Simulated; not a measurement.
```yaml
crystal:
  periodic: [false, false, false]
  atoms:
    - {symbol: O, position_ang: [-3.536899, -1.617818, 0.314799]}
    - {symbol: C, position_ang: [-2.607256, -0.931037, 0.205244]}
    - {symbol: N, position_ang: [-1.642298, -0.219231, 0.091617]}
    - {symbol: Zr, position_ang: [-0.029017, 0.988379, -0.099463]}
    - {symbol: F, position_ang: [-0.125865, 1.922983, -1.741219]}
    - {symbol: F, position_ang: [0.003956, 2.234387, 1.323414]}
    - {symbol: N, position_ang: [1.652647, -0.137526, -0.056266]}
    - {symbol: C, position_ang: [2.658045, -0.800300, -0.031189]}
    - {symbol: O, position_ang: [3.626698, -1.439849, -0.006939]}
basis:
  gaussian: {orbitals: def2-mTZVPP, point_charges: [{charge: 0.50, position_ang: [7.801, -0.824, -0.038]}]}
total_charge: 1
magnetization: {spin_polarized: true, initial_magnetization: 1}
hamiltonian: {xc: {name: wB97X-D}, pseudopotentials: {relativity: scalar}}
```

```sh
$ dft run in.yaml --threads 4 --pin off --events-out ev --progress --plain --max-ram 11315MiB
```

Output, abridged:

```
Error: YAML parse error: error: line 17 column 19: hamiltonian.xc: no functional is named "wB97X-D"; the names, which are not case-sensitive, are SVWN5, SPW92, PBE, PBE0, PBEsol, revPBE, revPBE0, RPBE, rPW86-PBE, HSE06, wPBEh, LC-wPBE, HISS, HF, BLYP, B3LYP, B3LYP5, BHLYP, CAM-B3LYP, r2SCAN, r2SCANh, r2SCAN0, r2SCAN50, B97, wB97, wB97X, wB97X-V, B97M-V, wB97M-V, B2PLYP, B2GP-PLYP, PBE0-DH, PBE-QIDH
15 | total_charge: 1
16 | magnetization: {spin_polarized: true, initial_magnetization: 1}
17 | hamiltonian: {xc: {name: wB97X-D}, pseudopotentials: {relativity: scalar}}
```

In this input the method's name isn't one that the program takes here. The program refused the input.
